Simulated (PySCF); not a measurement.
**Radial density of Cf(3+) (californium, charge +3)**

r2SCAN, [Rn] 5f9, one real determinant. Calculation: PySCF 2.14, in cc-pVDZ-X2C (9s8p6d4f1g, 100 functions); scalar relativity by spin-free X2C-1e.

```csv
r (bohr),4πr²ρ (e/bohr),4πr²(ρα − ρβ)
0.0111,136.2,0.0014
0.0186,130.8,0.0034
0.0313,187.7,0.0048
0.0526,171.4,0.0102
0.0886,175.3,0.1689
0.149,148.4,0.9419
0.251,140.4,1.2247
0.421,64.98,0.1392
0.709,43.86,4.5648
1.19,17.87,3.9164
2.01,4.382,0.5782
3.37,0.1316,0.0100
5.67,0.0003048,0.0000
```

Densities and radii are taken from the X2C orbitals without a picture-change correction, which distorts them close to the nucleus.

⟨L²⟩ = 24.01 against 30 for a pure H term, so this real determinant mixes terms. Spin-orbit coupling, absent here, splits the open shell strongly.
